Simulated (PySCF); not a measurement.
**Static response to an electric field**

C2H10Si2.
Geometry (PBE0-D3(BJ)/def2-SVP, Å), atoms numbered from 1 in this order:
```
atom  x, y, z in Å
Si1    2.200   -0.543   -0.572
C2     0.363   -0.116   -0.677
C3    -0.364   -0.174    0.672
Si4   -2.200    0.258    0.566
H5     2.902    0.416    0.338
H6     2.839   -0.478   -1.923
H7     2.377   -1.924   -0.023
H8     0.276    0.890   -1.126
H9    -0.103   -0.805   -1.403
H10   -0.278   -1.180    1.119
H11    0.104    0.514    1.398
H12   -2.373    1.648    0.038
H13   -2.846    0.172    1.913
H14   -2.899   -0.685   -0.363
```

Level: CAM-B3LYP/def2-SVPD (PySCF), static field, nuclei fixed, core orbitals frozen in the response. The polarisability tensor in these axes (au):

```
x   98.44 -4.69 -6.78
y   -4.69 73.52  0.77
z   -6.78  0.77 77.17
```

Question: Give the principal values, the mean and the anisotropy Δα = √{½[(α1 − α2)² + (α2 − α3)² + (α1 − α3)²]}.

Answer: Principal values 72.60, 75.32 and 101.22 au; mean 83.04 au = 12.31 Å³ = 13.69 × 10⁻⁴⁰ C²·m²/J; Δα = 27.36 au (33 % of the mean).

Question: What is the dipole moment?

Answer: 0.00 D; point group C2h allows none.

Question: Rayleigh depolarisation ratio (linearly polarised light, static tensor)?

Answer: ρ = 3Δα²/(45ᾱ² + 4Δα²) = 2246.5/(310338 + 2995.4) = 0.00717.

Question: In TDDFT the mean static polarisability is Σ f/ω² over all singlet excitations (ω in hartree). How much of it do the 10 lowest give? Their energies (eV) and oscillator strengths: 7.31, 0.0000; 8.12, 0.0000; 8.14, 0.1372; 8.40, 0.3456; 8.52, 0.0108; 8.61, 0.0000; 8.69, 0.0272; 8.72, 0.0003; 8.72, 0.0252; 8.75, 0.0001.

Answer: They add up to 5.78 au, 7.0 % of the 83.04 au; the largest single term is 3.63 au, from the state at 8.40 eV. Terms in order: 0.00, 0.00, 1.53, 3.63, 0.11, 0.00, 0.27, 0.00, 0.25, 0.00 au. Higher excitations give the rest. The strengths listed sum to 0.547.

Question: Find the Langevin capture rate constant for H3O+ (19.018 u) meeting this molecule (90.032 u), k = 2.342 × 10⁻⁹ cm³/s × √(α in Å³ / reduced mass in u).

Answer: The reduced mass is 15.70 u, so k = 2.07 × 10⁻⁹ cm³/s.

Question: What molar refraction does this α imply?

Answer: Lorentz–Lorenz: R = (4π/3)N_A α = 2.5225 cm³/(mol·Å³) × 12.31 Å³ = 31.0 cm³/mol, in the limit of long wavelengths.

Question: Give the eigenvalues of the traceless quadrupole moment Θ = ½Σq(3rr − r²1), origin at the centre of nuclear charge.

Answer: -4.88, 2.29, 2.59 D·Å. With no charge and no dipole, the values don't depend on the origin. The electronic extent ⟨r²⟩ about the same centre is 906 bohr², a root-mean-square distance of 2.25 Å for the 50 electrons.

The structure is a single PBE0-D3(BJ)/def2-SVP conformer in the gas phase; no vibrational or solvent corrections.

The run behind these numbers computed excited states and ΔSCF ions as well. The run took 29 s wall on an Arm Neoverse V2 with one thread, on a shared host.
